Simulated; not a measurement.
All-electron atom: Sb I in [Kr] 4d9 5s2 5p3 6p1 (not the ground configuration). Calculated with a radial shooting solver on a logarithmic mesh with Libxc functionals: Dirac Kohn-Sham, HCTH/407, spin-unpolarised, spherical densities, finite nucleus; open shells fill j = l - 1/2 first; Fermi nuclear charge, rms radius 4.6802 fm.

Unscreened Slater integrals over Kohn-Sham orbitals (eV). Large and small components are both included. Empty in this configuration: 6p3/2.

integral,value
"F0(6p1/2,6p1/2)",2.8978
"F0(6p1/2,5p3/2)",3.7534
"G2(6p1/2,5p3/2)",0.19539
"F0(6p1/2,5p1/2)",3.7651
"G0(6p1/2,5p1/2)",0.14888
"F0(6p1/2,5s1/2)",3.8118
"G1(6p1/2,5s1/2)",0.24119
"F0(6p1/2,6p3/2)",2.8412
"G2(6p1/2,6p3/2)",1.4919
"F0(5p3/2,5p3/2)",9.5198
"F2(5p3/2,5p3/2)",5.0778
"F0(5p3/2,5p1/2)",9.7091
"G2(5p3/2,5p1/2)",5.1621
"F0(5p3/2,5s1/2)",10.459
"G1(5p3/2,5s1/2)",6.7383
"F0(5p3/2,6p3/2)",3.6235
"F2(5p3/2,6p3/2)",0.70045
"G0(5p3/2,6p3/2)",0.14596
"G2(5p3/2,6p3/2)",0.18948
"F0(5p1/2,5p1/2)",9.9128
"F0(5p1/2,5s1/2)",10.725
"G1(5p1/2,5s1/2)",7.1323
"F0(5p1/2,6p3/2)",3.6346
"G2(5p1/2,6p3/2)",0.19030
"F0(5s1/2,5s1/2)",11.817
"F0(5s1/2,6p3/2)",3.6789
"G1(5s1/2,6p3/2)",0.24876
"F0(6p3/2,6p3/2)",2.7886
"F2(6p3/2,6p3/2)",1.4689

Timing: the calculation behind this took 0.21 s of wall time on one thread (processor not recorded).
